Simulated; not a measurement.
Geometry (Å), basis def2-TZVPD:
```xyz
3

Mg    -0.20932     0.84866    -0.01046
Cl     1.50564     0.03694    -1.35054
Cl    -1.35788    -0.63599     1.35792
```

Output of a run of the program:

```
WARN dft: RAYON_NUM_THREADS=1 ignored (pool sized by the plan → 1); use --threads N
Functional definition: r2SCANh
integrals: 0.06 GiB planned
868 factors; their error is unknown
mean field: 0.69 GiB planned
mean field evaluation 1: about -30493.1532 eV, gradient 6.2e0 eV
mean field evaluation 2: about -30493.2763 eV, gradient 5.1e0 eV
mean field evaluation 4: about -30493.3906 eV, gradient 1.9e-1 eV
mean field evaluation 8: about -30493.4175 eV, gradient 1.5e-2 eV
mean field -30493.41747131 eV, -1120.6124228899 hartree, gradient 3.9e-5 eV, S^2 0.750993; 0 other end points of the search recorded, 0 dependent functions left out
the calculation of the forces begins
reference -30493.41750654 eV, -1120.6124241847 hartree; 24, 23 occupied and 103, 104 virtual orbitals, 868 factors
Total energy: -30493.41750654 eV, -1120.6124241847 hartree
Atom 0 at    -0.209323     0.848656    -0.010455 Å, force     0.025365    -0.102839     0.001267 eV/Å
Atom 1 at     1.505642     0.036939    -1.350544 Å, force    -0.084922     0.034443     0.067694 eV/Å
Atom 2 at    -1.357885    -0.635991     1.357924 Å, force     0.059557     0.068396    -0.068961 eV/Å
Dipole moment:     0.048250    -0.195619     0.002410 e Å
```

**Question.** Write an input that produces this run.

**Answer.** One answer among several that fit: 
Input:
```yaml
crystal:
  periodic: [false, false, false]
  atoms:
    - {symbol: Mg, position_ang: [-0.20932337, 0.84865598, -0.01045506]}
    - {symbol: Cl, position_ang: [1.50564249, 0.03693933, -1.35054353]}
    - {symbol: Cl, position_ang: [-1.35788482, -0.63599061, 1.35792357]}
basis:
  gaussian:
    orbitals: def2-TZVPD
hamiltonian:
  xc: {name: r2SCANh}
total_charge: -1
magnetization: {spin_polarized: true, initial_magnetization: 1}
output: {forces: true}
```
